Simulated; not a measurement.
Reactions of BrHMg (`[MgH][Br]`).

Gas-phase electronic energies from the program, PBE0-D4/def2-TZVP geometries. CCSD(T)/CBS is the MP2 limit (def2-TZVPP, def2-QZVPP) plus CCSD(T) − MP2 in def2-TZVPP, frozen cores. This one scheme is used for every species, atoms too. DFT in def2-TZVPP. Open shells (•) are unrestricted, without spin–orbit coupling. Spin–orbit coupling would lower the free atoms: a little for Cl; clearly for Br. For Br, Mg outer-core shells are correlated without core-valence functions, so the limit isn't a true one: a few kJ/mol of doubt a bond, and 10 to 20 or more in all where bonds break to atoms. Scalar relativity is left out up to krypton.

| reaction | CCSD(T)/CBS(def2) (kcal/mol) |
| --- | --- |
| `[MgH][Br]` + NH₃ → `[NH2][MgH]` + HBr | ? |
| `[MgH][Br]` + `[SiH3]N[SiH3]` → `[MgH][N]([SiH3])[SiH3]` + HBr | ? |
| `[MgH][Br]` + H• → `[Mg][Br]`• + H₂ | -35.6 |
| `[MgH][Br]` + silanol → `[MgH][O][SiH3]` + HBr | 11.8 |
| `[MgH][Br]` + Cl• → `[Mg][Br]`• + HCl | -33.2 |
| `[MgH][Br]` → Br• + `[MgH]`• | 108.9 |
| `[MgH][Br]` + CH₃SH → `C[S][MgH]` + HBr | 23.6 |
| `[MgH][Br]` + dimethylamine → `C[N](C)[MgH]` + HBr | ? |
| `[MgH][Br]` → H• + `[Mg][Br]`• | 74.5 |
| `[MgH][Br]` + `[SiH3]`• → `[Mg][Br]`• + SiH₄ | -22.8 |

(1) Fill in the missing values. (Estimate.)

Largest T1 diagnostic: 0.015, for `[SiH3]`•.

Results:

(1) The program gave: `[MgH][Br]` + NH₃ → `[NH2][MgH]` + HBr: +37.3 kcal/mol; `[MgH][Br]` + `[SiH3]N[SiH3]` → `[MgH][N]([SiH3])[SiH3]` + HBr: +26.2 kcal/mol; `[MgH][Br]` + dimethylamine → `C[N](C)[MgH]` + HBr: +39.8 kcal/mol.

Wall times of runs on species here (2 to 11 atoms): PBE0-D4/def2-TZVPP single point (18 runs), 0.05 to 4.3 s each; PBE0-D4/def2-TZVP vibrational analysis (18 runs), 0.15 s to 2.8 min each. They ran on 2 to 4 threads of various AMD EPYC, Arm Neoverse and Intel Xeon processors (where recorded). Some hosts were shared, so the times are rough. The program was a development build.
